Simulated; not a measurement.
Final energies of [H5OSi2]+ in kcal/mol relative to the state "singlet", each level at its own relaxed geometry (unnamed code in def2-TZVP; open shells unrestricted; singlets unrestricted at PBE, unrestricted at r2SCAN, unrestricted at B3LYP (VWN5), unrestricted at PBE0). A star marks a level that ends at another structure (bonds, symmetry or shape) than PBE0. An optimiser finds the nearest stationary point, so a lower structure may exist.

The multiplicity alone is fixed; the levels may sit in different spatial states of the open shells.

The structure taken as zero, at PBE0/def2-TZVP:

```xyz
8

Si     1.7169    -0.3950     0.2901
O      0.2412     0.0061     0.0882
Si    -1.4222     0.3314    -0.2375
H      2.2434    -1.5651    -0.4281
H      2.5435     0.4125     1.1981
H     -1.4170     1.7013    -0.7789
H     -1.8337    -0.6956    -1.2105
H     -2.0719     0.2044     1.0785
```
Charge +1, spin multiplicity 1.

Some of these ends are very flat (a mode under 20 cm⁻¹), so their symmetry is not resolved and earns no star.

| state | ends at PBE0 as | PBE | r2SCAN | B3LYP (VWN5) | PBE0 |
|---|---|---|---|---|---|
| triplet | bonds of the start (C1) | 67.1* | 69.2* | 76.7* | 75.6 |
| singlet | bonds of the start (Cs) | 0.0 | 0.0 | 0.0 | 0.0 |

* triplet, PBE: same bonds (Cs); against PBE0: O–Si 1.66/1.68 against 1.57/1.72 Å; H–Si 1.48/1.51/1.55 against 1.47/1.48/1.61 Å; sorted bond angles differing by up to 31°, perhaps another electronic state.
* triplet, r2SCAN: same bonds (Cs); against PBE0: O–Si 1.63/1.67 against 1.57/1.72 Å; H–Si 1.47/1.50/1.54 against 1.47/1.48/1.61 Å; sorted bond angles differing by up to 29°, perhaps another electronic state.
* triplet, B3LYP (VWN5): same bonds (C1); against PBE0: O–Si 1.64/1.69 against 1.57/1.72 Å; H–Si 1.47/1.48/1.50/1.54/1.55 against 1.47/1.48/1.61 Å; sorted bond angles differing by up to 31°, perhaps another electronic state.
